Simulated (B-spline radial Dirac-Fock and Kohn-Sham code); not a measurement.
## Conversion-electron coefficients: Mc, 1000 keV

Z = 115 (moscovium), transition energy 1000 keV. The computed values come from a B-spline atomic structure program: a Dirac-Hartree-Slater potential of the neutral atom with a Latter tail (no hole, which puts coefficients of high multipoles low close above an edge), finite nucleus with surface currents. Subshells that would emit electrons below 1 keV are left out.

```
subshell  electron energy (keV)        E1        E2        E3        M4        M5
       K                 793.39   0.00702    0.0278    0.0592     0.675     0.909
      L1                 957.33   0.00122   0.00730    0.0220     0.310     0.544
      L2                 958.22  0.000354   0.00708    0.0319     0.126     0.259
      L3                 970.98  6.24e-05  0.000425   0.00124    0.0426     0.145
      M1                 988.45  0.000292   0.00189   0.00604    0.0879     0.162
      M2                 988.93  9.54e-05   0.00201   0.00936    0.0386    0.0816
      M3                 992.03  1.88e-05  0.000135  0.000400    0.0148    0.0522
      M4                 992.83  3.12e-07  2.66e-06  9.26e-06  0.000428   0.00177
      M5                 993.34  3.84e-07  9.02e-07  3.70e-06  7.20e-05  0.000546
   total                          0.00923    0.0483     0.137      1.36      2.28
```

Task: For a pure E2 transition, what fraction of decays emits a photon?

Result: 1/(1 + α) = 0.954 with the total α = 0.0483; the total includes the outer subshells that are not listed.
